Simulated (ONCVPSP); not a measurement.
**Building the ONCV potential for Ir (Z = 77) (LDA (Perdew-Wang 92), scalar-relativistic).**

- Element: iridium (Ir)
- Generator: ONCVPSP 4.0.1
- Type: optimised norm-conserving Vanderbilt (ONCV)
- Functional: LDA (Perdew-Wang 92)
- Relativity: scalar-relativistic
- Frozen core: [Kr] 4d10 4f14 5s2
- Valence charge: 15
- Reference configuration: 5p6 5d7 6s1 6p1
- Partial waves: 6s: rc 1.85 bohr, ncon 4, nbas 7, qcut 4.6 1/bohr, 3 projectors, debl 1.4 Ha; 5p+6p: rc 2.20 bohr, ncon 5, nbas 9, qcut 5.2 1/bohr, 2 projectors; 5d: rc 2.50 bohr, ncon 4, nbas 9, qcut 6.4 1/bohr, 2 projectors, debl 1.7 Ha
- Local potential: polynomial inside 1.30 bohr (lpopt 5, dvloc0 0 Ha)
- Core correction: Teter function, fcfact 4.75, rcfact 1.25

Problem. Does this generation succeed?

Solution. No. ONCVPSP 4.0.1 stopped with "optimize: ERROR ps0norm > uunorm, code will stop": the continuity conditions at rc already need more norm inside rc than the all-electron wave has, so norm conservation cannot be met. It happened in the s channel.

Time and hardware: the ONCVPSP run behind this lasted 0.35 s of wall time on one thread (processor not recorded).
